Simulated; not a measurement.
Q: At3+, configuration [Hg] 6p2. All-electron calculation, Dirac Kohn-Sham, PBE, spin-unpolarised, spherical densities, point nucleus; open shells are shared between the two j in proportion to 2j + 1. Program: a radial shooting solver on a logarithmic mesh with Libxc functionals. Some entries of the table are withheld. Estimate them.

orbital      occ.  eigenvalue (eV)  <1/r> (bohr^-1)
1s1/2           2        -95789.14            107.4
2s1/2           2        -17373.36            26.72
2p1/2           2        -16704.96            26.64
2p3/2           4        -14104.17            20.80
3s1/2           2        -4261.104              (1)
3p1/2           2        -3959.181            9.682
3p3/2           4        -3372.853            8.149
3d3/2           4        -2882.970            8.051
3d5/2           6        -2759.728            7.719
4s1/2           2        -1026.725            4.167
4p1/2           2              (2)            4.055
4p3/2           4              (3)            3.526
4d3/2           4              (4)            3.335
4d5/2           6              (5)            3.218
4f5/2           6        -227.7562            2.906
4f7/2           8        -221.2610            2.862
5s1/2           2        -216.0885            1.771
5p1/2           2        -168.8482              (6)
5p3/2           4        -138.9979              (7)
5d3/2           4         -71.8154            1.203
5d5/2           6         -67.8537            1.161
6s1/2           2         -47.1774           0.7039
6p1/2    0.666667         -35.3828           0.6115
6p3/2     1.33333         -31.1679           0.5475

A: 
(1) 3s1/2 <1/r> (bohr^-1): 9.780
(2) 4p1/2 eigenvalue (eV): -894.3776
(3) 4p3/2 eigenvalue (eV): -747.9511
(4) 4d3/2 eigenvalue (eV): -533.9228
(5) 4d5/2 eigenvalue (eV): -506.6274
(6) 5p1/2 <1/r> (bohr^-1): 1.652
(7) 5p3/2 <1/r> (bohr^-1): 1.459

Cost: the calculation behind this needed 0.15 s of wall time on one thread (processor not recorded).
